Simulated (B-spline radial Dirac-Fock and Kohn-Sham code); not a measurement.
# Photoemission from Pu at 4670 eV, detector at θ = 60°, φ = 180°

System: atomic plutonium, [Rn] 5f6 7s2. Model: Dirac-Hartree-Slater photoionisation with a Latter tail; cross sections with all multipoles, angular parameters from the dipole term and its interference with E2. Program: a radial atomic solver. Thresholds are tabulated edges, those marked * orbital energies of the model. For linearly polarised light dσ/dΩ = σ/(4π) [1 + β P₂(cos θ) + (δ + γ cos²θ) sin θ cos φ], with θ from the polarisation vector and φ the angle between the beam and the projection of the electron momentum on the plane normal to the polarisation. The dipole factor is 1 + βP₂ and the non-dipole term is the rest of the bracket. Open shells are filled statistically over j.

The run's input, task.json:

```json
{"items": [{
  "Z": 94,
  "q": 0,
  "cfg": [[1, 0, 2], [2, 0, 2], [2, 1, 6], [3, 0, 2], [3, 1, 6], [3, 2, 10], [4, 0, 2], [4, 1, 6], [4, 2, 10], [4, 3, 14], [5, 0, 2], [5, 1, 6], [5, 2, 10], [5, 3, 6], [6, 0, 2], [6, 1, 6], [7, 0, 2]],
  "A": 244,
  "rrms": 5.8948,
  "do": "xps",
  "hv": [60.1, 84.0, 100, 103.0, 104.0, 106.0, 200, 504.0, 575.0, 600, 662.0, 800, 807.0, 1000, 1080.0, 1180.0, 2370.0, 2910.0, 3060.0, 3380.0, 3420.0, 3830.0, 4670.0, 6000, 7050.0, 7290.0, 9780.0, 10600.0, 12000, 15000],
  "edges": {"K": 121791.0, "L1": 23104.0, "L2": 22266.0, "L3": 18057.0, "M1": 5933.0, "M2": 5547.0, "M3": 4563.0, "M4": 3970.0, "M5": 3775.0, "N1": 1559.0, "N2": 1380.0, "N3": 1123.0, "N4": 846.0, "N5": 798.0, "N6": 436.0, "N7": 424.0, "O1": 350.0, "O2": 283.0, "O3": 213.0, "O4": 113.0, "O5": 102.0}
}]}
```

Command: `python xray2_run.py task.json out`

| subshell | threshold (eV) | σ (kb) | β | γ | δ | dipole factor | non-dipole term | dσ/dΩ (kb/sr) |
| --- | --- | --- | --- | --- | --- | --- | --- | --- |
| 3p3/2 | 4563.0 | 65.8 | 0.32 | -0.04 | 0.271 | 0.960 | -0.226 | 3.84 |
| 3d3/2 | 3970.0 | 112 | 0.68 | -0.33 | -0.031 | 0.915 | +0.098 | 9.00 |
| 3d5/2 | 3775.0 | 152 | 0.92 | -0.34 | -0.014 | 0.885 | +0.086 | 11.7 |
| 4s | 1559.0 | 6.07 | 1.74 | 0.59 | -0.004 | 0.783 | -0.124 | 0.318 |
| 4p1/2 | 1380.0 | 7.74 | 1.64 | 0.17 | -0.011 | 0.795 | -0.027 | 0.473 |
| 4p3/2 | 1123.0 | 18.7 | 1.62 | -0.02 | 0.002 | 0.797 | +0.002 | 1.19 |
| 4d3/2 | 846.0 | 19.6 | 1.37 | 0.11 | 0.049 | 0.828 | -0.065 | 1.19 |
| 4d5/2 | 798.0 | 26.5 | 1.37 | 0.19 | 0.043 | 0.829 | -0.079 | 1.58 |
| 4f5/2 | 436.0 | 9.00 | 1.05 | 0.79 | 0.181 | 0.869 | -0.329 | 0.387 |
| 4f7/2 | 424.0 | 11.1 | 1.02 | 0.82 | 0.183 | 0.873 | -0.337 | 0.472 |
| 5s | 350.0 | 1.75 | 1.76 | 0.37 | -0.005 | 0.780 | -0.075 | 0.0979 |
| 5p1/2 | 283.0 | 2.06 | 1.71 | 0.05 | -0.013 | 0.786 | 0.000 | 0.129 |
| 5p3/2 | 213.0 | 4.58 | 1.69 | -0.05 | 0.004 | 0.788 | +0.007 | 0.290 |
| 5d3/2 | 113.0 | 3.80 | 1.44 | 0.20 | 0.048 | 0.820 | -0.084 | 0.223 |
| 5d5/2 | 102.0 | 5.06 | 1.40 | 0.28 | 0.043 | 0.825 | -0.098 | 0.293 |
| 5f5/2 | 6.74* | 0.369 | 1.05 | 0.82 | 0.174 | 0.868 | -0.328 | 0.0158 |
| 5f7/2 | 5.56* | 0.439 | 1.02 | 0.85 | 0.176 | 0.873 | -0.337 | 0.0187 |
| 6s | 52.59* | 0.360 | 1.77 | 0.32 | -0.005 | 0.779 | -0.066 | 0.0205 |
| 6p1/2 | 33.38* | 0.357 | 1.73 | 0.04 | -0.013 | 0.784 | +0.003 | 0.0224 |
| 6p3/2 | 22.85* | 0.701 | 1.70 | -0.05 | 0.004 | 0.787 | +0.007 | 0.0443 |
| 7s | 5.21* | 0.0308 | 1.77 | 0.32 | -0.005 | 0.779 | -0.064 | 0.00175 |

Values without a named source are computed, but for edge energies of neutral atoms, which are taken from tables.
